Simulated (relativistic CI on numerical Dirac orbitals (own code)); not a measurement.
## Inner-shell lines of No LXXXVI

Method of calculation: Dirac-Coulomb-Breit CI, orbitals from a KLI potential per configuration, a model potential for QED, valence Slater integrals scaled by 0.85 (own radial code, finite nucleus).

Configurations in the expansion (outside the closed core 1s2 2s2): 2p⁶3s²3p⁵, 2p⁵3s²3p⁵3d, 2p⁵3s²3p⁵4s, 2p⁵3s²3p⁵4d, 2p⁵3s3p⁶4d, 2p⁵3s3p⁶4s, 2p⁶3s3p⁶. Levels of other configurations are missing.

The table holds the strongest lines. The upper levels have an inner-shell vacancy. Auger decay, open to those above the ionisation limit, is not computed, and radiative decays to configurations outside the model are missing too. Absolute energies can be off by a few tenths of a per cent, and at this charge the scaling can make term splittings too narrow, so close lines can change order. LS names give the leading component, which can be well under half, for lower levels too. Brackets number the levels in order of energy.

```tsv
λ (Å)	Upper	Lower	A (s⁻¹)	gA (s⁻¹)
0.707589	2p⁵3s²3p⁵3d ⁴D5/2 [6]	2p⁶3s²3p⁵ ²P°3/2 [1]	3.31e+14	1.98e+15
0.706232	2p⁵3s²3p⁵3d ⁴D3/2 [33]	2p⁶3s²3p⁵ ²P°1/2 [2]	6.21e+14	2.48e+15
0.691588	2p⁵3s²3p⁵3d ²D5/2 [24]	2p⁶3s²3p⁵ ²P°3/2 [1]	5.88e+15	3.53e+16
0.691426	2p⁵3s²3p⁵3d ²P1/2 [25]	2p⁶3s²3p⁵ ²P°3/2 [1]	2.02e+15	4.04e+15
0.690791	2p⁵3s²3p⁵3d ²P3/2 [26]	2p⁶3s²3p⁵ ²P°3/2 [1]	8.37e+15	3.35e+16
0.690508	2p⁵3s²3p⁵3d ²P1/2 [44]	2p⁶3s²3p⁵ ²P°1/2 [2]	9.88e+15	1.98e+16
0.690352	2p⁵3s²3p⁵3d ²D5/2 [27]	2p⁶3s²3p⁵ ²P°3/2 [1]	7.15e+14	4.29e+15
0.690286	2p⁵3s²3p⁵3d ²S1/2 [28]	2p⁶3s²3p⁵ ²P°3/2 [1]	7.67e+15	1.53e+16
0.690266	2p⁵3s²3p⁵3d ²D3/2 [45]	2p⁶3s²3p⁵ ²P°1/2 [2]	9.77e+15	3.91e+16
0.690194	2p⁵3s²3p⁵3d ²P3/2 [29]	2p⁶3s²3p⁵ ²P°3/2 [1]	1.30e+15	5.19e+15
0.689891	2p⁵3s²3p⁵3d ²D5/2 [30]	2p⁶3s²3p⁵ ²P°3/2 [1]	3.12e+15	1.87e+16
0.533564	2p⁵3s²3p⁵4d ²D5/2 [70]	2p⁶3s²3p⁵ ²P°3/2 [1]	1.06e+15	6.38e+15
0.533439	2p⁵3s²3p⁵4d ²S1/2 [72]	2p⁶3s²3p⁵ ²P°3/2 [1]	2.33e+15	4.65e+15
0.533435	2p⁵3s²3p⁵4d ²P3/2 [73]	2p⁶3s²3p⁵ ²P°3/2 [1]	1.23e+15	4.91e+15
0.532779	2p⁵3s3p⁶4d ²P°1/2 [131]	2p⁶3s3p⁶ ²S1/2 [3]	3.18e+15	6.37e+15
0.532631	2p⁵3s3p⁶4d ²P°3/2 [132]	2p⁶3s3p⁶ ²S1/2 [3]	2.90e+15	1.16e+16
0.532585	2p⁵3s²3p⁵4d ²D5/2 [77]	2p⁶3s²3p⁵ ²P°3/2 [1]	1.55e+15	9.29e+15
0.532569	2p⁵3s²3p⁵4d ²P3/2 [78]	2p⁶3s²3p⁵ ²P°3/2 [1]	1.66e+15	6.63e+15
0.532354	2p⁵3s²3p⁵4d ²P1/2 [116]	2p⁶3s²3p⁵ ²P°1/2 [2]	3.13e+15	6.25e+15
0.532322	2p⁵3s²3p⁵4d ²D3/2 [117]	2p⁶3s²3p⁵ ²P°1/2 [2]	3.07e+15	1.23e+16
0.53193	2p⁵3s²3p⁵4d ²D5/2 [79]	2p⁶3s²3p⁵ ²P°3/2 [1]	3.79e+14	2.28e+15
0.51497	2p⁵3s²3p⁵3d ⁴P1/2 [88]	2p⁶3s²3p⁵ ²P°3/2 [1]	6.34e+15	1.27e+16
0.514856	2p⁵3s²3p⁵3d ²D3/2 [134]	2p⁶3s²3p⁵ ²P°1/2 [2]	5.60e+15	2.24e+16
0.514837	2p⁵3s²3p⁵3d ²D5/2 [89]	2p⁶3s²3p⁵ ²P°3/2 [1]	6.85e+15	4.11e+16
0.514753	2p⁵3s²3p⁵3d ²P3/2 [90]	2p⁶3s²3p⁵ ²P°3/2 [1]	6.73e+15	2.69e+16
0.514224	2p⁵3s²3p⁵3d ²P1/2 [135]	2p⁶3s²3p⁵ ²P°1/2 [2]	6.95e+15	1.39e+16
0.513418	2p⁵3s²3p⁵3d ²D3/2 [136]	2p⁶3s²3p⁵ ²P°1/2 [2]	1.32e+15	5.28e+15
0.418416	2p⁵3s²3p⁵4d ²D3/2 [167]	2p⁶3s²3p⁵ ²P°1/2 [2]	1.51e+15	6.03e+15
0.418398	2p⁵3s²3p⁵4d ⁴P1/2 [149]	2p⁶3s²3p⁵ ²P°3/2 [1]	2.26e+15	4.51e+15
0.418358	2p⁵3s²3p⁵4d ²D5/2 [150]	2p⁶3s²3p⁵ ²P°3/2 [1]	2.40e+15	1.44e+16
0.418351	2p⁵3s²3p⁵4d ²P1/2 [168]	2p⁶3s²3p⁵ ²P°1/2 [2]	2.54e+15	5.09e+15
0.418308	2p⁵3s²3p⁵4d ²P3/2 [151]	2p⁶3s²3p⁵ ²P°3/2 [1]	2.35e+15	9.42e+15
0.418213	2p⁵3s3p⁶4d ⁴D°1/2 [176]	2p⁶3s3p⁶ ²S1/2 [3]	2.47e+15	4.94e+15
0.418207	2p⁵3s3p⁶4d ²P°3/2 [177]	2p⁶3s3p⁶ ²S1/2 [3]	2.47e+15	9.87e+15
0.417333	2p⁵3s²3p⁵4d ²D3/2 [169]	2p⁶3s²3p⁵ ²P°1/2 [2]	1.01e+15	4.04e+15
```

Cost: the run behind this needed 0.45 s on one thread (processor not recorded).
